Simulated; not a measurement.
Problem. Method: Dirac Kohn-Sham, PBE, spin-unpolarised, spherical densities, finite nucleus; open shells fill j = l - 1/2 first; Fermi nuclear charge, rms radius of each element as measured or else 0.836 A^(1/3) + 0.57 fm; computed with a radial shooting solver on a logarithmic mesh with Libxc functionals. Each species is in its NIST ground configuration. Rank Re2+, Mn2+, Tc2+, Bh2+ by Delta-SCF ionisation energy (eV), largest first.

Solution. Mn2+ 32.427, Tc2+ 28.485, Bh2+ 26.531, Re2+ 26.426.

Run times: 8 timed runs behind this took 0.11 to 0.28 s of wall time each (median 0.18 s), on one thread (processor not recorded).
